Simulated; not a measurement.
The numbers below are computed, except where a source is named.
Q: Species: No32+. Configuration: [Xe] 4f14 5d2. Code: a radial shooting solver on a logarithmic mesh with Libxc functionals. Model: non-relativistic Kohn-Sham, LB94 model potential, spin-polarised, spherical densities, point nucleus; open shells are filled with parallel spins first (spin-orbit coupling, left out, can overturn this in heavy ions); relativity is left out, which matters for an element this heavy. Some entries of the table are withheld. Estimate them.

orbital,occ.,eigenvalue (eV),r(max) (bohr)
1s down,1,-125706.1,0.009840
1s up,1,-125706.0,0.009840
2s up,1,-23087.24,0.05306
2s down,1,-23086.78,0.05306
2p up,3,-22454.36,0.04100
2p down,3,-22454.11,0.04100
3s up,1,-6733.345,0.1423
3s down,1,-6733.194,0.1424
3p up,3,-6415.083,0.1331
3p down,3,-6414.839,0.1331
3d up,5,-5819.351,0.1031
3d down,5,-5818.814,0.1032
4s up,1,-2468.374,0.3055
4s down,1,-2468.198,0.3056
4p up,3,-2314.982,0.3011
4p down,3,-2314.762,0.3012
4d up,5,-2027.812,0.2868
4d down,5,-2027.523,0.2869
4f up,7,-1627.764,0.2365
4f down,7,-1627.511,0.2365
5s up,1,-1192.948,0.5880
5s down,1,-1191.819,0.5872
5p up,3,(1),(2)
5p down,3,(3),(4)
5d up,2,-999.8241,0.6102
5d down,0,-998.5080,0.6092

A: 
(1) 5p up eigenvalue (eV): -1124.490
(2) 5p up r(max) (bohr): 0.5958
(3) 5p down eigenvalue (eV): -1123.276
(4) 5p down r(max) (bohr): 0.5950

Cost: the run behind this took 0.21 s (wall time) on one thread (processor not recorded).
